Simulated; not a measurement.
Isolated molecules relaxed with PBE0-D4/def2-TZVP; ΔE leaves out vibrations. CCSD(T)/CBS adds triple-zeta CCSD(T) − MP2 to the extrapolated MP2 energy (def2 sets, frozen cores). This one scheme is used for every species. Functionals use def2-TZVPP. Elements past krypton have def2 core potentials. For Sn outer-core shells are correlated without core-valence functions, which leaves a few kJ/mol of doubt a bond. One conformer a species, not always the lowest.

`O[CH2][SnH2][Cl]` + `C=N` → `C=NCO` + `[Cl][SnH3]`  (substitution at a C–Sn bond)

```csv
level,ΔE (kJ/mol)
PBE-D4,-2.3
r2SCAN-D4,-4.9
r2SCAN,-5.4
MP2/def2-TZVPP,2.9
SCS-MP2/def2-TZVPP,0.8
CCSD(T)/def2-TZVPP,0.0
HF/CBS(def2),-11.9
MP2/CBS(def2),8.8
```

Question: What does CCSD(T)/CBS give? (Best estimate.)

Answer: The calculation gave: +5.9 kJ/mol. The listed levels differ from it by -8.2, -10.8, -11.3, -3.0, -5.1, -5.9, -17.8, 2.9 kJ/mol.

Largest T1 diagnostic among the species: 0.012.

In def2-TZVPP, CCSD(T) changes the Hartree–Fock value by +12.3 kJ/mol (the triples alone add +0.6 kJ/mol) and MP2 changes it by +15.2 kJ/mol.

CCSD(T)/CBS has its own doubt, a few kJ/mol and more with outer-core shells, so smaller differences from it don't rank the levels.

Wall times of runs on species here (5 to 9 atoms): PBE-D4/def2-TZVPP single point (4 runs), 1.1 to 2.3 s each; CCSD(T)/def2-TZVPP single point (4 runs), 2.5 s to 2.4 min each. They ran on 2 to 4 threads of Arm Neoverse V1 (where recorded). Some hosts were shared, and the program was a development build.
